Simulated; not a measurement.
IZn (SMILES [Zn+][I]), charge +1, singlet, at a GFN2-xTB geometry (such geometries of metal compounds can be far from the true shape) (core potentials on I). Base run: PBE/def2-TZVP.

Geometry (Å):
```xyz
2

Zn     0.0000     0.0000    -1.5204
I      0.0000     0.0000     0.8606
```
Charge +1, spin multiplicity 1.
All else is at the program's defaults.
Base energy -2076.54337 Eh.

Each row names what was changed in the base input (with any setting that the change needs).

| change | ΔE vs base (eV) | <S^2> |
|---|---|---|
| base | 0.00 | 0.000 |
| charge = 1; multiplicity = 3 | 1.64 | 2.003 |
| charge = 1; multiplicity = 5 | ___ | ___ |
| charge = 2; multiplicity = 2 | 15.68 | 0.754 |
| charge = 2; multiplicity = 4 | 18.56 | 3.753 |
| charge = 1; multiplicity = 3; reference = restricted open-shell | ___ | 2.000 |
| charge = 3; multiplicity = 1 | 40.26 | 0.000 |
| charge = 2; multiplicity = 2; reference = restricted open-shell | 15.71 | 0.750 |
| charge = 0; multiplicity = 2 | -8.21 | 0.752 |
| reference = unrestricted | 0.00 | 0.000 |
| charge = 1; multiplicity = 5; reference = restricted open-shell | ___ | 6.000 |

Q: Fill in the missing entries.

A: 
- charge = 1; multiplicity = 5, ΔE vs base (eV): 8.51
- charge = 1; multiplicity = 5, <S^2>: 6.003
- charge = 1; multiplicity = 3; reference = restricted open-shell, ΔE vs base (eV): 1.68
- charge = 1; multiplicity = 5; reference = restricted open-shell, ΔE vs base (eV): 8.56

All states are at the same geometry, so the differences are vertical. Another spin state of an ion may lie lower. Anions depend strongly on diffuse functions, and one that lies above the neutral species isn't bound at this level. A row whose <S^2> is well above S(S+1) is a mixture of spin states.
